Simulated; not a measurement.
Isoelectronic series with 55 electrons, all held in the configuration [Xe] 6s1, which need not be the ground one along the series. Calculated with a radial shooting solver on a logarithmic mesh with Libxc functionals: Dirac Kohn-Sham, PBE, spin-unpolarised, spherical densities, point nucleus. Total energies (hartree) and mean radii <r> (bohr):

| ion | E (hartree) | 6s1/2 | 5p3/2 | 5p1/2 | 5s1/2 |
|---|---|---|---|---|---|
| Cs | -7790.2757 | 5.690 | 2.119 | 2.022 | 1.742 |
| Ce3+ | -8863.4270 | 3.259 | 1.677 | 1.611 | 1.465 |
| Pm6+ | -10017.0068 | 2.522 | 1.417 | 1.363 | 1.272 |
| Gd9+ | -11252.5163 | 2.103 | 1.238 | 1.190 | 1.128 |
| Ho12+ | -12571.7906 | 1.820 | 1.105 | 1.060 | 1.015 |
| Yb15+ | -13976.9515 | 1.611 | 0.9996 | 0.9568 | 0.9236 |
| Ta18+ | -15470.4142 | 1.449 | 0.9142 | 0.8727 | 0.8474 |
| Os21+ | -17054.9143 | 1.318 | 0.8431 | 0.8023 | 0.7828 |
| Au24+ | -18733.5489 | 1.209 | 0.7828 | 0.7423 | 0.7270 |
| Pb27+ | -20509.8319 | 1.117 | 0.7308 | 0.6903 | 0.6783 |
| At30+ | -22387.7645 | 1.038 | 0.6854 | 0.6447 | 0.6353 |
| Ra33+ | -24371.9264 | 0.9685 | 0.6455 | 0.6043 | 0.5970 |
| Pa36+ | -26467.5920 | 0.9075 | 0.6099 | 0.5681 | 0.5625 |
| Pu39+ | -28680.8827 | 0.8531 | 0.5781 | 0.5355 | 0.5312 |
| Bk42+ | -31018.9670 | 0.8042 | 0.5494 | 0.5058 | 0.5027 |
| Fm45+ | -33490.3292 | 0.7599 | 0.5233 | 0.4787 | 0.4765 |
| Lr48+ | -36105.1374 | 0.7195 | 0.4996 | 0.4537 | 0.4523 |
| Sg51+ | -38875.7596 | 0.6824 | 0.4778 | 0.4306 | 0.4298 |
| Mt54+ | -41817.5092 | 0.6481 | 0.4579 | 0.4090 | 0.4088 |
| Cn57+ | -44949.7573 | 0.6162 | 0.4394 | 0.3888 | 0.3890 |
| Mc60+ | -48297.6629 | 0.5863 | 0.4223 | 0.3697 | 0.3703 |
| Og63+ | -51895.0007 | 0.5581 | 0.4065 | 0.3516 | 0.3525 |

Timing: 22 timed runs behind this needed 0.17 to 5.3 s of wall time each (median 0.18 s), on one thread of Arm Neoverse N1. The hosts were shared with other jobs.
